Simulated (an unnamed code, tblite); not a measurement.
Forces on trans-V(MeOH)2(acac)2 (C₁₂H₂₂O₆V) at its PBE-D4/def2-SVP geometry. Charge 0, multiplicity 4.

The xTB rows come from tblite. Single mean-field runs in def2-TZVP are fitted with def2-universal-jkfit. Another isomer (quartet) lies 0.08 eV lower at PBE-D4/def2-TZVP; other spin states weren't run for this one.

GFN1-xTB (tblite), largest force 1.77 eV/Å:

```xyz
41
positions Å, forces eV/Å
C     0.146    2.155   -2.238   -0.041   -0.125   -0.050
C     1.292   -2.402    1.410    0.064    0.129    0.069
C    -3.005   -0.249    1.052    1.251   -0.022   -0.540
C    -4.320   -0.990    0.948   -0.460   -0.355   -0.133
C    -2.876    0.824    1.967    0.042   -0.007   -0.033
C    -1.712    1.608    2.149    0.834   -0.555   -0.922
C    -1.710    2.719    3.177    0.128    0.447    0.364
C     2.696    0.151   -0.703   -1.237    0.072    0.444
C     4.076    0.709   -0.427    0.504    0.287    0.225
C     2.509   -0.776   -1.757   -0.040    0.018    0.040
C     1.271   -1.379   -2.091   -0.773    0.551    0.931
C     1.189   -2.341   -3.257   -0.161   -0.379   -0.441
O    -0.678    1.754   -1.142    0.360    0.515   -0.119
O     0.127   -1.576    1.466    0.112   -0.634   -0.131
O    -2.067   -0.670    0.273   -1.209    0.805    1.009
O    -0.612    1.461    1.490   -1.514   -0.038    0.926
O     1.759    0.578    0.073    1.024   -0.621   -1.127
O     0.165   -1.172   -1.462    1.522   -0.167   -0.619
V    -0.184    0.055    0.089   -0.102    0.014    0.054
H    -0.627    2.413   -0.416    0.049   -0.397   -0.480
H    -0.270    3.062   -2.728    0.169   -0.351    0.271
H     0.143    1.322   -2.965   -0.014    0.352    0.282
H     1.193    2.344   -1.920   -0.480   -0.027   -0.059
H    -0.673   -2.088    1.223    0.533    0.265    0.077
H     1.221   -3.231    2.146   -0.038    0.332   -0.333
H     2.151   -1.759    1.678   -0.340   -0.264   -0.093
H     1.463   -2.813    0.392   -0.179    0.142    0.421
H    -5.072   -0.644    1.682    0.441   -0.148   -0.366
H    -4.733   -0.869   -0.076    0.284    0.022    0.565
H    -4.148   -2.079    1.086   -0.022    0.629   -0.020
H    -3.751    1.069    2.585    0.401   -0.112   -0.283
H    -2.689    2.849    3.674    0.482   -0.109   -0.289
H    -1.415    3.676    2.698   -0.202   -0.565    0.176
H    -0.939    2.508    3.949   -0.438    0.013   -0.447
H     4.842    0.330   -1.130   -0.443    0.175    0.347
H     4.051    1.819   -0.479   -0.068   -0.643   -0.046
H     4.381    0.457    0.612   -0.236    0.055   -0.602
H     3.387   -1.048   -2.360   -0.411    0.128    0.283
H     2.165   -2.499   -3.754   -0.488    0.116    0.299
H     0.460   -1.961   -4.003    0.431   -0.112    0.448
H     0.794   -3.320   -2.911    0.265    0.562   -0.094
```

GFN2-xTB (tblite), largest force 1.54 eV/Å:

```
C 0.036 -0.080 0.086
C -0.036 0.072 -0.053
C 1.267 0.091 -0.531
C -0.521 -0.333 -0.064
C 0.042 0.001 -0.031
C 0.771 -0.670 -0.897
C 0.043 0.465 0.400
C -1.281 -0.006 0.415
C 0.572 0.247 0.162
C -0.034 0.009 0.025
C -0.690 0.634 0.944
C -0.072 -0.392 -0.491
O 0.198 0.437 -0.333
O 0.247 -0.528 0.105
O -1.087 0.642 0.881
O -1.303 0.046 0.821
O 0.900 -0.461 -0.967
O 1.265 -0.213 -0.515
V 0.075 -0.034 -0.055
H 0.111 -0.290 -0.411
H 0.140 -0.334 0.263
H -0.033 0.347 0.354
H -0.481 -0.060 -0.099
H 0.472 0.143 0.012
H -0.043 0.325 -0.303
H -0.414 -0.239 -0.115
H -0.141 0.163 0.432
H 0.494 -0.170 -0.412
H 0.267 0.000 0.603
H -0.085 0.633 -0.028
H 0.483 -0.134 -0.340
H 0.546 -0.119 -0.327
H -0.212 -0.546 0.235
H -0.470 0.049 -0.452
H -0.498 0.200 0.392
H -0.014 -0.661 -0.030
H -0.201 0.089 -0.635
H -0.488 0.152 0.335
H -0.548 0.128 0.334
H 0.454 -0.163 0.442
H 0.271 0.560 -0.152
```

PBE-D4/def2-TZVP (unnamed code), largest force 0.64 eV/Å:

```
C 0.357 0.149 -0.515
C 0.540 -0.347 -0.005
C -0.045 0.150 0.171
C -0.141 -0.122 -0.061
C 0.014 -0.002 -0.007
C -0.225 -0.067 0.020
C 0.066 0.139 0.110
C 0.014 -0.132 -0.174
C 0.145 0.106 0.090
C -0.010 0.001 -0.001
C 0.237 0.067 0.018
C -0.072 -0.120 -0.129
O -0.131 0.070 0.209
O -0.256 0.016 0.022
O -0.167 0.016 0.013
O -0.061 0.051 0.148
O 0.175 0.008 -0.014
O 0.044 -0.080 -0.145
V 0.020 -0.006 -0.007
H -0.015 -0.066 -0.130
H 0.094 -0.247 0.168
H -0.019 0.226 0.234
H -0.317 -0.062 -0.057
H 0.131 0.037 0.063
H -0.019 0.236 -0.201
H -0.268 -0.154 -0.074
H -0.091 0.132 0.277
H 0.229 -0.079 -0.194
H 0.110 -0.013 0.277
H -0.048 0.293 -0.017
H 0.249 -0.068 -0.174
H 0.246 -0.054 -0.145
H -0.096 -0.250 0.114
H -0.212 0.036 -0.197
H -0.227 0.093 0.184
H 0.003 -0.310 -0.009
H -0.084 0.051 -0.294
H -0.247 0.078 0.170
H -0.253 0.058 0.151
H 0.204 -0.084 0.192
H 0.123 0.252 -0.080
```

Wall-clock times with 41 atoms in the input: PBE-D4/def2-TZVP single point in the unnamed code, 8.1 s on one NVIDIA H100 GPU, with 2 threads of AMD EPYC 7R13. The hosts and some GPUs were shared, so the times are rough. The unnamed code was a development build.
